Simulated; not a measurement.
A set of 12 reactions (ligand exchange), with CCSD(T)/CBS values in kJ/mol:

```json
{"reaction": "`S=CBS` + H₂S → `SBS` + `C=S`", "ΔE": "-56.0"}
{"reaction": "`O[SiH2]C(O)O` + `PS` → `O[SiH2]PS` + `OCO`", "ΔE": "-45.9"}
{"reaction": "`[OH][GeH2][O][SiH3]` + H₂S → `[OH][GeH2][SH]` + `O[SiH3]`", "ΔE": "3.6"}
{"reaction": "`N[Si@@H]1[SiH2][C@H]1[SiH3]` + `NCS` → `[SiH3]NCS` + `N[SiH]1C[SiH2]1`", "ΔE": "-19.7"}
{"reaction": "`C[SiH](O)[O][GeH2][OH]` + CH₃NH₂ → `C[NH][GeH2][OH]` + `C[SiH](O)O`", "ΔE": "43.5"}
{"reaction": "`N=COBN` + H₂Se → `NB[SeH]` + `N=CO`", "ΔE": "40.4"}
{"reaction": "`BS` + `C[SiH](F)P` → `BP[SiH](C)F` + H₂S", "ΔE": "53.0"}
{"reaction": "`C=C[SiH2]N[SiH2]O` + `CO[SiH](O)O` → `CO[SiH](O)O[SiH2]O` + `C=C[SiH2]N`", "ΔE": "-56.4"}
{"reaction": "`Cl[BH][ZnH]` + H₂Se → `ClB[SeH]` + `[ZnH2]`", "ΔE": "-97.2"}
{"reaction": "`[SiH3]/C=[CH]\\[GaH2]` + `CNC` → `C[N](C)[GaH2]` + `C=C[SiH3]`", "ΔE": "-62.9"}
{"reaction": "`[SiH3]C1[SiH2][Te]1` + `N=CF` → `F/C=N/[SiH3]` + `C1[SiH2][Te]1`", "ΔE": "-26.0"}
{"reaction": "`BCB(B)F` + `O=C[SeH]` → `B[Se]C=O` + `BB(C)F`", "ΔE": "-80.2"}
```

Computed with an electronic-structure code on PBE0-D4/def2-TZVP structures; ΔE is electronic, products minus reactants. CCSD(T)/CBS adds triple-zeta CCSD(T) − MP2 to the extrapolated MP2 energy (def2 sets, frozen cores). This one scheme is used for every species. Double bonds are as drawn, so ΔE can hold a change between cis and trans. DFT in def2-TZVPP. B3LYP here is the variant with VWN-RPA as its local correlation; programs differ in this. def2 core potentials past Kr. For Ga, Ge, Se, Te outer-core shells are correlated without core-valence functions, which leaves a few kJ/mol of doubt a bond. Scalar relativity is left out up to krypton. Each species was taken in one conformer, which may not be the lowest.

Question: Give the mean, mean absolute and largest difference (level minus CCSD(T)/CBS, kJ/mol) for: PBE-D4, r2SCAN-D4, PBE0-D4, ωB97X-V, PBE, r2SCAN, PBE0, B3LYP, MP2/def2-TZVPP, CCSD/def2-TZVPP, CCSD(T)/def2-TZVPP, HF/def2-QZVPP, HF/CBS(def2), MP2/CBS(def2). (An estimate is asked.)

Answer: Computed: 
| level | mean | mean absolute | largest |
| --- | --- | --- | --- |
| PBE-D4 | -1.2 | 3.9 | -12.8 |
| r2SCAN-D4 | -1.6 | 3.3 | -7.0 |
| PBE0-D4 | -0.8 | 3.6 | -10.1 |
| ωB97X-V | 0.7 | 3.1 | 6.7 |
| PBE | -2.3 | 4.6 | -14.6 |
| r2SCAN | -2.0 | 3.5 | -8.3 |
| PBE0 | -1.8 | 4.3 | -11.8 |
| B3LYP | -1.9 | 5.5 | -16.2 |
| MP2/def2-TZVPP | -1.4 | 2.3 | -9.8 |
| CCSD/def2-TZVPP | 0.6 | 2.8 | 5.4 |
| CCSD(T)/def2-TZVPP | 0.6 | 1.7 | 3.9 |
| HF/def2-QZVPP | -0.7 | 9.9 | -20.6 |
| HF/CBS(def2) | -0.6 | 10.0 | -20.7 |
| MP2/CBS(def2) | -2.0 | 2.5 | -7.9 |

The largest T1 diagnostic in the set is 0.017, for `S=CBS` (customary mark 0.02).

CCSD(T)/CBS is a level of theory with its own doubt, and the functionals carry their triple-zeta basis error, so these figures describe this set and don't rank the functionals.

Wall times of runs on species here (3 to 15 atoms): PBE-D4/def2-TZVPP single point (45 runs), 0.2 to 8 s each on 2 to 4 threads, plus one NVIDIA H100 GPU for 3 of the runs; r2SCAN-D4/def2-TZVPP single point (45 runs), 0.45 to 12 s each on 2 to 4 threads, plus one NVIDIA H100 GPU for 3 of the runs; wB97X-V/def2-TZVPP single point (45 runs), 0.45 to 18 s each on 2 to 4 threads, plus one NVIDIA H100 GPU for 3 of the runs; CCSD(T)/def2-QZVPP single point (9 runs), 3.1 s to 9.2 min each on 2 threads, plus one NVIDIA H100 GPU for 2 of the runs; PBE0-D4/def2-TZVP relaxation (45 runs), 0.6 s to 2.5 min each on 2 to 4 threads, plus one NVIDIA H100 GPU for 3 of the runs; PBE0-D4/def2-TZVP vibrational analysis (34 runs), 2.9 s to 5.3 min each on 2 to 4 threads. They ran on various AMD EPYC, Arm Neoverse and Intel Xeon processors (where recorded). Some hosts and some GPUs were shared, so the times are rough. The program was a development build.
